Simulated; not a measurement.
Tb11+, configuration [Kr] 4d10 4f6 5s2.

All-electron calculation, Dirac Kohn-Sham, PBE, spin-unpolarised, spherical densities, finite nucleus; open shells are shared between the two j in proportion to 2j + 1; Fermi nuclear charge, rms radius 5.06 fm. Program: a radial shooting solver on a logarithmic mesh with Libxc functionals.

Energy parts (eV):
| part | energy |
|---|---|
| total | -317906.85 |
| kinetic | 347715.67 |
| electron-nucleus | -771716.68 |
| Hartree | 112902.53 |
| exchange-correlation | -6808.36 |

Orbitals (lengths in bohr, moments of r in powers of bohr; r(90%) holds 90 % of the orbital's charge):
| orbital | occ. | eigenvalue (eV) | <1/r> | r(90%) | <r^2> |
|---|---|---|---|---|---|
| 1s1/2 | 2 | -51998.64 | 73.09 | 0.0389 | 0.0006317 |
| 2s1/2 | 2 | -8783.553 | 17.48 | 0.142 | 0.009829 |
| 2p1/2 | 2 | -8357.777 | 17.45 | 0.125 | 0.007124 |
| 2p3/2 | 4 | -7611.117 | 15.35 | 0.134 | 0.008354 |
| 3s1/2 | 2 | -2104.756 | 6.379 | 0.351 | 0.06534 |
| 3p1/2 | 2 | -1919.467 | 6.294 | 0.343 | 0.06076 |
| 3p3/2 | 4 | -1765.259 | 5.762 | 0.362 | 0.06775 |
| 3d3/2 | 4 | -1445.838 | 5.641 | 0.334 | 0.05389 |
| 3d5/2 | 6 | -1412.195 | 5.509 | 0.339 | 0.05584 |
| 4s1/2 | 2 | -573.7692 | 2.684 | 0.771 | 0.3262 |
| 4p1/2 | 2 | -500.7972 | 2.581 | 0.795 | 0.3409 |
| 4p3/2 | 4 | -465.7369 | 2.402 | 0.836 | 0.3769 |
| 4d3/2 | 4 | -344.9869 | 2.200 | 0.900 | 0.4194 |
| 4d5/2 | 6 | -338.4914 | 2.157 | 0.913 | 0.4324 |
| 5s1/2 | 2 | -214.6851 | 1.183 | 1.62 | 1.471 |
| 4f5/2 | 2.57143 | -192.3593 | 1.777 | 1.10 | 0.5688 |
| 4f7/2 | 3.42857 | -191.2779 | 1.763 | 1.11 | 0.5767 |

The highest occupied level is 4f7/2 at -191.28 eV. For comparison, the ionisation energy in NIST's Atomic Spectra Database is 216 eV (theoretical). In exact Kohn-Sham theory the highest level is minus the ionisation energy, but local and semilocal functionals leave it too shallow, through self-interaction and a potential that decays too fast; potentials with the right tail come closer. The density falls to 0.001 e/bohr^3 at r = 2.25 bohr. The electron density at the nucleus is 6.87e+05 e/bohr^3. Summed over all electrons, <r^2> = 14.64 bohr^2, which gives a Langevin (diamagnetic) susceptibility term of -11.6 x 10^-6 cm^3/mol.

Beside tabulated values, note that spin-unpolarised runs miss the spin-polarisation part of the exchange energy of open shells.

Timing: the run behind this took 0.18 s of wall time on one thread (processor not recorded).
